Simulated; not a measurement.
Calculated with an electronic-structure code (gas phase, PBE0-D4/def2-TZVP geometries, no zero-point term in ΔE). CBS: MP2 limit from def2 TZ/QZ plus the TZ coupled-cluster correction, frozen cores. This one scheme is used for every species. DFT in def2-TZVPP. B3LYP here is the variant with VWN-RPA as its local correlation; programs differ in this. For Ga outer-core shells are correlated without core-valence functions, which leaves a few kJ/mol of doubt a bond. Scalar relativity is left out up to krypton. Each species was taken in one conformer, which may not be the lowest.

Consider the redistribution: `C[S][GaH][Cl]` + `CB(O)O` → `[OH][GaH][Cl]` + `CSB(C)O`.

CCSD(T)/CBS gives +18.6 kcal/mol.

(1) Another level gave +19.5 kcal/mol. Which?
A. PBE/def2-TZVPP
B. BHLYP-D4/def2-TZVPP
C. revPBE-D4/def2-TZVPP
D. B3LYP/def2-TZVPP

Largest T1 diagnostic among the species: 0.013.

Answers

(1) D. B3LYP 19.5, PBE 18.1, revPBE-D4 17.1, BHLYP-D4 20.9 kcal/mol.

From PBE to PBE0 (25 % exact exchange), in def2-TZVPP and without D4, ΔE moves by +1.1 kcal/mol. At CCSD(T), def2-SVP lies +1.2 kcal/mol from the extrapolated value and def2-TZVPP −0.5 kcal/mol. Leaving LDA and LC-ωPBE aside and taking each functional with its dispersion term where it has one, the values spread over 3.8 kcal/mol, from revPBE-D4 to BHLYP-D4. LDA lies +0.9 kcal/mol from PBE without D4.

CCSD(T)/CBS has its own doubt, a few kJ/mol and more with outer-core shells, so smaller differences from it don't rank the levels.

Wall times of runs on species here (5 to 12 atoms): revPBE-D4/def2-TZVPP single point (4 runs), 1.2 to 2.5 s each; PBE0-D4/def2-TZVPP single point (4 runs), 1.8 to 3.4 s each; CCSD(T)/def2-SVP single point (4 runs), 1.6 to 7 s each; PBE0-D4/def2-TZVP vibrational analysis (4 runs), 43 s to 3.3 min each. They ran on 2 to 4 threads of Arm Neoverse V1 (where recorded). Some hosts were shared, and the program was a development build.
